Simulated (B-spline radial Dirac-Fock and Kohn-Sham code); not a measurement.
Auger decay of the 2s hole in Ac⁺

System: actinium as Ac⁺ in the configuration [Rn] 7s2.

Calculated with a B-spline atomic structure program, using one-electron (LDA, Dirac) transition rates at Dirac-Fock energies. Kinetic energies are configuration averages from the vacuum level; the two-hole energies are estimated from single-hole states.

```csv
transition,kinetic energy (eV),width (meV),share (%)
L1-L2N4,25.41,79.2,0.6
L1-L2N5,61.38,95.4,0.7
L1-L2N6,396.9,203,1.5
L1-L2N7,406.1,271,2.0
L1-L2O1,449.6,76.0,0.6
L1-L3M4,463.0,3440,25.6
L1-L3M5,623.9,4290,31.8
L1-L3N1,2638.0,252,1.9
L1-L3N2,2791.0,102,0.8
L1-L3N3,2988.5,128,1.0
L1-L3N4,3236.2,492,3.7
L1-L3N5,3274.3,587,4.4
L1-L3N6,3608.1,352,2.6
L1-L3N7,3617.5,427,3.2
L1-L3O4,3861.2,85.4,0.6
L1-L3O5,3868.1,100,0.7
L1-M1M1,9727.2,75.8,0.6
L1-M1M2,10087.4,158,1.2
L1-M1M3,10833.4,237,1.8
L1-M1M4,11367.6,178,1.3
L1-M1M5,11519.8,218,1.6
L1-M2M5,11860.1,85.4,0.6
L1-M4M5,13146.8,300,2.2
L1-M5M5,13300.9,78.3,0.6
```

Coster-Kronig rates are the weakest part of this model and often come out 1.5 to 2.5 times too large. The listed channels hold 91 % of the non-radiative rate. Summed by principal shells, of 13.5 eV in all: LLM 57.4 %, LLN 22.2 %, LMM 10.3 %, LMN 4.4 %, LLO 3.7 %, LMO 0.8 %.
